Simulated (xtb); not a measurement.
xtb input (GFN2-xTB):

```bash
xtb mol.xyz --gfn 2 --sp --chrg 1 --uhf 1
```
mol.xyz:
```
3

Nb     0.03307259     0.22842254    -0.15750494
O      1.32498639    -0.84746528    -0.39242662
F     -1.32842968    -0.28728909     1.06634619
```

Output:

```
           -------------------------------------------------
          |                Calculation Setup                |
           -------------------------------------------------

           -------------------------------------------------
          |                 G F N 2 - x T B                 |
           -------------------------------------------------

        Reference                      10.1021/acs.jctc.8b01176
      * Hamiltonian:
        H0-scaling (s, p, d)           1.850000    2.230000    2.230000
        zeta-weighting                 0.500000
      * Dispersion:
        s8                             2.700000
        a1                             0.520000
        a2                             5.000000
        s9                             5.000000
      * Repulsion:
        kExp                           1.500000    1.000000
        rExp                           1.000000
      * Coulomb:
        alpha                          2.000000
        third order                    shell-resolved
        anisotropic                    true
        a3                             3.000000
        a5                             4.000000
        cn-shift                       1.200000
        cn-exp                         4.000000
        max-rad                        5.000000

          ...................................................
          :                      SETUP                      :
          :.................................................:
          :  # basis functions                  18          :
          :  # atomic orbitals                  17          :
          :  # shells                            7          :
          :  # electrons                        17          :
          :  max. iterations                   250          :
          :  Hamiltonian                  GFN2-xTB          :
          :  restarted?                      false          :
          :  GBSA solvation                  false          :
          :  PC potential                    false          :
          :  electronic temp.          300.0000000     K    :
          :  accuracy                    1.0000000          :
          :  -> integral cutoff          0.2500000E+02      :
          :  -> integral neglect         0.1000000E-07      :
          :  -> SCF convergence          0.1000000E-05 Eh   :
          :  -> wf. convergence          0.1000000E-03 e    :
          :  Broyden damping             0.4000000          :
          :  net charge                          1          :
          :  unpaired electrons                  1          :
          ...................................................

 iter      E             dE          RMSdq      gap      omega  full diag
   1     28.7695139  0.287695E+02  0.734E+01   11.25       0.0  T
   2     -3.9865042 -0.327560E+02  0.564E+01    0.36       1.0  T
   3     -4.6983790 -0.711875E+00  0.387E+01    0.14       1.0  T
   4     -6.1726228 -0.147424E+01  0.413E+01    0.45       1.0  T
   5     -8.7815833 -0.260896E+01  0.462E+01    0.23       1.0  T
   6     -9.2772757 -0.495692E+00  0.422E+01    0.55       1.0  T
[...]
         8        2.0000           -0.8378785             -22.7998
         9        1.0000           -0.8072018             -21.9651 (HOMO)
        10                         -0.7463605             -20.3095 (LUMO)
        11                         -0.7330960             -19.9486
        12                         -0.6830592             -18.5870
        13                         -0.6326002             -17.2139
        14                         -0.5527597             -15.0414
       ...                                ...                  ...
        17                         -0.0054672              -0.1488
      -------------------------------------------------------------
                  HL-Gap            0.0608414 Eh            1.6556 eV
             Fermi-level           -0.7996607 Eh          -21.7599 eV

 SCC (total)                   0 d,  0 h,  0 min,  0.022 sec
 SCC setup                      ...        0 min,  0.000 sec (  0.254%)
 Dispersion                     ...        0 min,  0.000 sec (  0.088%)
 classical contributions        ...        0 min,  0.000 sec (  0.039%)
 integral evaluation            ...        0 min,  0.000 sec (  1.280%)
 iterations                     ...        0 min,  0.021 sec ( 96.634%)
 molecular gradient             ...        0 min,  0.000 sec (  1.362%)
 printout                       ...        0 min,  0.000 sec (  0.305%)

         :::::::::::::::::::::::::::::::::::::::::::::::::::::
         ::                     SUMMARY                     ::
         :::::::::::::::::::::::::::::::::::::::::::::::::::::
         :: total energy             -10.033112788756 Eh    ::
         :: gradient norm              0.022485908069 Eh/a0 ::
         :: HOMO-LUMO gap              1.655577971378 eV    ::
         ::.................................................::
         :: SCC energy               -10.057340954498 Eh    ::
         :: -> isotropic ES            0.170489978259 Eh    ::
         :: -> anisotropic ES         -0.005002136677 Eh    ::
         :: -> anisotropic XC         -0.006705567034 Eh    ::
         :: -> dispersion             -0.000967441196 Eh    ::
         :: repulsion energy           0.024228165741 Eh    ::
         :: add. restraining           0.000000000000 Eh    ::
         :: total charge               1.000000000000 e     ::
         :::::::::::::::::::::::::::::::::::::::::::::::::::::

           -------------------------------------------------
          |                Property Printout                |
           -------------------------------------------------

    * Orbital Energies and Occupations

         #    Occupation            Energy/Eh            Energy/eV
      -------------------------------------------------------------
         1        2.0000           -1.2098750             -32.9224
         2        2.0000           -1.0740631             -29.2267
         3        2.0000           -0.9055697             -24.6418
         4        2.0000           -0.8679415             -23.6179
         5        2.0000           -0.8657889             -23.5593
         6        2.0000           -0.8555098             -23.2796
         7        2.0000           -0.8552291             -23.2720
         8        2.0000           -0.8378785             -22.7998
         9        1.0000           -0.8072018             -21.9651 (HOMO)
        10                         -0.7463605             -20.3095 (LUMO)
        11                         -0.7330960             -19.9486
        12                         -0.6830592             -18.5870
        13                         -0.6326002             -17.2139
        14                         -0.5527597             -15.0414
        15                         -0.4951677             -13.4742
        16                         -0.2228648              -6.0645
        17                         -0.0054672              -0.1488
      -------------------------------------------------------------
Note: The following floating-point exceptions are signalling: IEEE_INVALID_FLAG IEEE_UNDERFLOW_FLAG IEEE_DENORMAL
normal termination of xtb
                  HL-Gap            0.0608414 Eh            1.6556 eV
             Fermi-level           -0.7996607 Eh          -21.7599 eV

     #   Z          covCN         q      C6AA      α(0)
     1  41 Nb       1.404     0.686   508.802    47.217
     2   8 O        0.734     0.187    12.861     4.806
     3   9 F        0.670     0.127     8.365     3.414

 Mol. C6AA /au·bohr⁶  :        809.044976
 Mol. C8AA /au·bohr⁸  :      79804.470287
 Mol. α(0) /au        :         55.436570

Wiberg/Mayer (AO) data.
largest (>0.10) Wiberg bond orders for each atom

 ---------------------------------------------------------------------------
     #   Z sym  total        # sym  WBO       # sym  WBO       # sym  WBO
 ---------------------------------------------------------------------------
     1  41 Nb   4.395 --     2 O    2.737     3 F    1.658
     2   8 O    2.929 --     1 Nb   2.737     3 F    0.192
     3   9 F    1.850 --     1 Nb   1.658     2 O    0.192
 ---------------------------------------------------------------------------

Topologies differ in total number of bonds
Writing topology from bond orders to xtbtopo.mol

molecular dipole:
                 x           y           z       tot (Debye)
 q only:        0.191      -0.072      -0.086
   full:       -0.840       1.559      -0.356       4.592
molecular quadrupole (traceless):
                xx          xy          yy          xz          yz          zz
 q only:        1.313      -0.835      -0.684      -1.505      -0.008      -0.630
  q+dip:        0.246      -1.045       0.664      -1.005      -0.967      -0.910
   full:       -1.102       0.143       1.233       0.052      -1.359      -0.131

           -------------------------------------------------
          | TOTAL ENERGY              -10.033112788756 Eh   |
          | GRADIENT NORM               0.022485908069 Eh/α |
          | HOMO-LUMO GAP               1.655577971378 eV   |
           -------------------------------------------------

------------------------------------------------------------------------
------------------------------------------------------------------------
 total:
 SCF:
```
